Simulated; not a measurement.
All-electron atom: Es2+ in [Rn] 5f11. Calculated with a radial shooting solver on a logarithmic mesh with Libxc functionals: Dirac Kohn-Sham, PBE, spin-unpolarised, spherical densities, finite nucleus; open shells fill j = l - 1/2 first; Fermi nuclear charge, rms radius 5.85 fm (estimated from 0.836 A^(1/3) + 0.57 fm).

Radial electron density D(r) = 4 pi r^2 rho(r):

```
   r/bohr * D(r) (the largest magnitude, 195, reaches the edge; | marks zero)
 0.001223 |           *
 0.001424 |              *
 0.001645 |                *
 0.001915 |                   *
 0.002211 |                      *
 0.002575 |                          *
 0.002973 |                             *
 0.003434 |                                 *
 0.003998 |                                    *
 0.004617 |                                       *
 0.005375 |                                          *
 0.006207 |                                           *
 0.007168 |                                            *
 0.008345 |                                            *
 0.009638 |                                           *
  0.01122 |                                          *
  0.01296 |                                        *
  0.01496 |                                       *
  0.01742 |                                       *
  0.02012 |                                        *
  0.02342 |                                            *
  0.02705 |                                                *
  0.03149 |                                                    *
  0.03637 |                                                      *
    0.042 |                                                     *
  0.04889 |                                                  *
  0.05647 |                                              *
  0.06574 |                                            *
  0.07592 |                                             *
  0.08768 |                                                  *
   0.1021 |                                                     *
   0.1179 |                                                    *
   0.1372 |                                             *
   0.1585 |                                      *
   0.1845 |                                  *
   0.2131 |                                    *
   0.2461 |                                       *
   0.2865 |                                      *
   0.3309 |                               *
   0.3852 |                      *
   0.4448 |               *
   0.5137 |             *
    0.598 |             *
   0.6907 |            *
   0.8041 |          *
   0.9286 |       *
    1.072 |     *
    1.248 |    *
    1.442 |   *
    1.679 | *
    1.939 | *
    2.257 |*
    2.606 *
     3.01 *
    3.504 *
    4.047 *
    4.711 *
    5.441 *
```

D(r) has 4 maxima, at r = 0.00764, 0.0379, 0.106, 0.258 bohr, and minima at 0.0162, 0.0663, 0.186 bohr, inside which lie 2.11, 10.78, 30.22 electrons.

The calculation behind this took 0.16 s on one thread (processor not recorded).
